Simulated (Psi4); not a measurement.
Here is a job for Psi4.
```
memory 2 GB

molecule mol {
0 2
  C     0.047659    0.082433   -0.051182
  O     0.272140    1.158506   -0.578460
  O    -1.156745   -0.201742    0.493676
  H    -1.749413    0.557359    0.387736
  C     0.980188   -0.988971    0.064329
  H     0.690192   -1.902860    0.547326
  H     1.968976   -0.869389   -0.335668
}

set basis def2-sv(p)
set reference uks

energy('m06-2x')
print_variables()
```

Question: What does this run give for the number of basis functions, nuclear repulsion energy, dipole moment, total energy, <S^2>?

Answer: 
```json
{
  "number_of_basis_functions": "62",
  "nuclear_repulsion_energy": "113.9632 Eh",
  "dipole_moment": "1.69 D",
  "total_energy": "-228.1377 Eh",
  "<S^2>": "0.762"
}
```

These values belong to the state on which the SCF converged, which isn't shown to be the lowest.
